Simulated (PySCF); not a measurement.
Cost against size for one kind of job: PySCF, GIAO PBE0/pcSseg-1 NMR shielding, non-relativistic, gas phase; work: shieldings, ring-centre shieldings, charges and field gradients. Hardware: one thread, Arm Neoverse V2, on a shared host. Times come from a shared host and carry two figures at best.

```csv
species (SMILES),atoms,electrons,basis functions,SCF cycles,wall time
C[C@@H]1S[C@H]1C,13,48,132,12,?
CC1(C)CS1,13,48,132,12,11 s
CC#CC1(S)CC1,15,60,166,14,15 s
FC1=C[P@H+]1C(F)=C(F)F,11,76,170,14,20 s
C#CC1=CCCCC1=O,17,64,193,15,30 s
CC(=O)c1ccccc1,17,64,193,14,23 s
O=CCc1ccccc1,17,64,193,14,24 s
C#Cc1ncc(Br)[se]1,10,108,194,13,35 s
CC[C@H]1C=C(C)CC1,22,62,206,14,31 s
Fc1cccc(C(F)(F)F)p1,14,90,209,14,33 s
S=P12CCC(CC1)CC2,22,86,232,13,48 s
C[C@@H]1[C@@H](C(C)(C)C)P1C,26,80,245,14,52 s
CC=P1(C)CCCCC1,26,80,245,14,59 s
CC[C@@H]1CP1CC(C)C,26,80,245,14,51 s
```

Q: Estimate the withheld figures.

A: `C[C@@H]1S[C@H]1C`: 11 s.

Q: With all rows, how does the wall time grow with the number of basis functions N?

A: A straight line through log(time) against log(N) has slope 2.6 between N = 132 and 245, and the rows scatter about it by a factor of about 1.1 (standard error of the fit). This is a fit to these rows, whose iteration counts differ, not the method's formal scaling.
